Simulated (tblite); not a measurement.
C7H12N2.
Bonds: C1–C2 (double), C2–N3, N3–C4, C4–C5, C5–C6, C6–N7, N7–C8, C8–C9 (double), N3–N7. Hydrogens: H10, H11 on C1; H12 on C2; H13, H14 on C4; H15, H16 on C5; H17, H18 on C6; H19 on C8; H20, H21 on C9.

Computed with GFN2-xTB (tblite), gas phase: L-BFGS steps from a force-field or distance-geometry start until the largest atomic force falls under 0.01 eV/Å.

Step 40: E = -731.3417 eV
```
atom  x, y, z in Å  |  force x, y, z in eV/Å
C1     -2.2914   -1.7417    0.3447    0.113   0.066  -0.117
C2     -1.0059   -1.4211    0.1881    0.057  -0.072   0.154
N3     -0.4480   -0.1632    0.2270   -0.060   0.151  -0.037
C4     -1.2844    0.9723   -0.1010    0.052   0.144   0.032
C5     -0.3160    2.1518   -0.2099    0.191   0.093  -0.007
C6      1.0488    1.5100   -0.4941    0.006  -0.203   0.046
N7      0.8379    0.0656   -0.3908   -0.175  -0.133  -0.004
C8      1.9331   -0.6605    0.0488   -0.003   0.114   0.133
C9      2.0153   -1.5166    1.0600    0.038  -0.115   0.005
H10    -2.5661   -2.7810    0.4040   -0.024   0.107   0.004
H11    -3.0886   -1.0249    0.4102    0.003   0.033  -0.002
H12    -0.2855   -2.2205    0.1569    0.154  -0.028  -0.148
H13    -2.0190    1.1190    0.6894   -0.027   0.006   0.101
H14    -1.8344    0.8144   -1.0426    0.112  -0.016  -0.001
H15    -0.2500    2.7207    0.7165   -0.170  -0.094   0.091
H16    -0.5982    2.8453   -0.9965   -0.096  -0.016  -0.085
H17     1.7946    1.8304    0.2552   -0.130   0.059  -0.292
H18     1.4161    1.7452   -1.5030   -0.022  -0.052   0.179
H19     2.8050   -0.4420   -0.5582   -0.040  -0.058  -0.039
H20     1.2041   -1.7141    1.7399    0.023   0.001  -0.093
H21     2.9235   -2.0722    1.2096   -0.003   0.013   0.079
```

Step 41: E = -731.3533 eV
```
atom  x, y, z in Å  |  force x, y, z in eV/Å
C1     -2.2895   -1.7415    0.3333    0.052   0.066  -0.079
C2     -1.0028   -1.4216    0.1793    0.084  -0.042   0.116
N3     -0.4438   -0.1609    0.2294   -0.147  -0.002   0.006
C4     -1.2827    0.9762   -0.0841   -0.015   0.106   0.008
C5     -0.3147    2.1544   -0.2184    0.091   0.040  -0.025
C6      1.0469    1.5115   -0.5034    0.002  -0.237  -0.019
N7      0.8424    0.0686   -0.3800   -0.144  -0.166  -0.006
C8      1.9352   -0.6557    0.0672    0.014   0.074   0.164
C9      2.0116   -1.5274    1.0685    0.009  -0.004  -0.085
H10    -2.5693   -2.7833    0.3863    0.012   0.218  -0.015
H11    -3.0859   -1.0200    0.4144    0.092  -0.055  -0.008
H12    -0.2830   -2.2237    0.1266    0.104   0.051  -0.121
H13    -2.0035    1.1244    0.7220    0.026   0.015   0.055
H14    -1.8553    0.8124   -1.0137    0.145   0.010   0.040
H15    -0.2432    2.7312    0.7003   -0.164  -0.033   0.128
H16    -0.6104    2.8338   -1.0126   -0.065  -0.006  -0.067
H17     1.7972    1.8452    0.2277   -0.051   0.078  -0.151
H18     1.4107    1.7359   -1.5137   -0.035  -0.048   0.080
H19     2.8114   -0.4292   -0.5323   -0.052  -0.064  -0.003
H20     1.1952   -1.7399    1.7377    0.037   0.009  -0.101
H21     2.9245   -2.0734    1.2197    0.006  -0.013   0.084
```

**Question.** Estimate the geometry and energy of step 42. (The exact step hangs on the optimiser's Hessian estimate; all steps are aligned on step 41, rigid shifts and turns removed.)

**Answer.** E = -731.3679 eV, largest force 0.282 eV/Å
```
atom  x, y, z in Å  |  force x, y, z in eV/Å
C1     -2.2849   -1.7391    0.3152   -0.063   0.042  -0.006
C2     -0.9971   -1.4225    0.1680    0.123  -0.002   0.019
N3     -0.4413   -0.1584    0.2315   -0.168  -0.164   0.078
C4     -1.2809    0.9836   -0.0597   -0.076   0.005  -0.005
C5     -0.3116    2.1579   -0.2311   -0.105  -0.039  -0.025
C6      1.0445    1.5088   -0.5170   -0.049  -0.169  -0.076
N7      0.8467    0.0700   -0.3630   -0.050  -0.148   0.000
C8      1.9382   -0.6474    0.0976    0.012  -0.013   0.146
C9      2.0076   -1.5438    1.0800   -0.005   0.123  -0.162
H10    -2.5746   -2.7807    0.3605    0.052   0.274  -0.041
H11    -3.0793   -1.0140    0.4201    0.171  -0.109  -0.017
H12    -0.2776   -2.2262    0.0791    0.031   0.158  -0.063
H13    -1.9796    1.1320    0.7691    0.081   0.045  -0.006
H14    -1.8831    0.8105   -0.9703    0.156   0.051   0.060
H15    -0.2379    2.7456    0.6787   -0.124   0.039   0.127
H16    -0.6307    2.8162   -1.0364    0.015  -0.008  -0.013
H17     1.8012    1.8706    0.1843    0.054   0.054   0.054
H18     1.4015    1.7213   -1.5278   -0.048  -0.068  -0.109
H19     2.8181   -0.4132   -0.4946   -0.046  -0.048   0.039
H20     1.1858   -1.7775    1.7335    0.011   0.012  -0.079
H21     2.9260   -2.0768    1.2365    0.027  -0.037   0.078
```

The energy changes by -0.0146 eV. The first-order estimate −F·Δx gives -0.0222 eV and the mean of the old and new forces, exact on a quadratic surface, -0.0146 eV. The step makes an angle of 77° with the force vector and moves no atom by more than 0.053 Å.

What follows is the cost of the whole relaxation. On one thread of an Intel Xeon Platinum 8375C at 2.90 GHz, shared host with 64 logical CPUs at a one-minute load of 36, this took 1.6 s.
